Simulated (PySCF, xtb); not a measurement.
C₄H₄F₂O₂, SMILES C=C1OC(C(F)F)O1.

xtb with GFN2-xTB at its own geometry gives an orbital gap of 5.33 eV and a dipole moment of 2.05 D.

Geometry optimised at B3LYP-D3(BJ)/def2-SVP. The structure was generated by enumeration, and PubChem lists no compound with its InChIKey, so it may never have been made. Other conformers were not sampled.

Problem. What does PySCF with PBE/def2-TZVP give? (Estimate from the structure and the level; the computed values follow.)

Solution. gap 5.02 eV (levels -5.64 and -0.62 eV), dipole 0.38 D.
